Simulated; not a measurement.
Computed order of ionisation of calcium. At each step one electron was removed from each of the four highest sub-shells of the ion before, moves of one valence electron (up to charge 6) and the configuration listed by NIST were tried, and the lowest configuration was kept. Level of theory: non-relativistic Kohn-Sham, PBE, spin-polarised, spherical densities, point nucleus (a radial shooting solver on a logarithmic mesh with Libxc functionals). Open shells are filled with parallel spins first.

species  lowest configuration found  NIST configuration  margin to the next tried (eV)  IE (eV)  NIST IE (eV)       kind
Ca                         [Ar] 4s2                same                          1.721    6.069         6.113       exp.
Ca+                        [Ar] 4s1                same                          1.302   11.990        11.872       exp.
Ca2+                           [Ar]                same                         29.954   50.909        50.913       exp.
Ca3+                   [Ne] 3s2 3p5                same                         19.153   67.175        67.273  semi-emp.
Ca4+                   [Ne] 3s2 3p4                same                         19.538   84.033          84.3  semi-emp.
Ca5+                   [Ne] 3s2 3p3                same                         19.868   107.84         108.8  semi-emp.
Ca6+                   [Ne] 3s2 3p2                same                         13.412   127.38         127.2  semi-emp.
Ca7+                   [Ne] 3s2 3p1                same                         15.171   147.27         147.2       exp.
Ca8+                       [Ne] 3s2                same                         17.482   187.74         188.5  semi-emp.
Ca9+                       [Ne] 3s1                same                         341.08   211.54        211.28  semi-emp.
Ca10+                          [Ne]                same                         347.77   591.85         591.6  semi-emp.
Ca11+                  [He] 2s2 2p5                same                         70.448   658.00           658  semi-emp.
Ca12+                  [He] 2s2 2p4                same                         66.277   724.94           729  semi-emp.
Ca13+                  [He] 2s2 2p3                same                         61.663   819.25           817  semi-emp.

Reference values: NIST Atomic Spectra Database (exp. = measured, semi-emp. = semi-empirical, theory = theoretical value adopted there). Open shells are spherical and high-spin; term and fine-structure splittings are not resolved.

Cost: 15 timed runs behind this took 0.1 to 9.1 s of wall time each (median 0.14 s), on one thread (processor not recorded).
